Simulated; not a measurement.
Sn₂Cl₄. Total charge 0; singlet. Geometry relaxed at PBE-D4/def2-SVP.

Cartesian coordinates in Å:
```
Sn -1.0478 -0.4819 -1.8770
Sn 0.3602 0.5031 1.3881
Cl -0.2053 -1.8606 0.1941
Cl 2.6472 -0.0597 1.9366
Cl 0.8761 1.1670 -1.1858
Cl -2.6304 0.7320 -0.4560
```

In the def2 sets Sn takes a core potential; there is no spin–orbit coupling. The structure comes from a short search, and lower isomers may exist.

(1) Estimate the harmonic wavenumbers at RKS PBE-D4/def2-SVP (unscaled). Is this a minimum?

Results:

(1) 49, 58, 67, 96, 113, 118, 142, 208, 238, 249, 320, 339 cm⁻¹. Yes, no mode is imaginary beyond noise. Zero-point energy 11.9 kJ/mol. It took 33 s on 4 threads of Arm Neoverse V2 on a shared host.
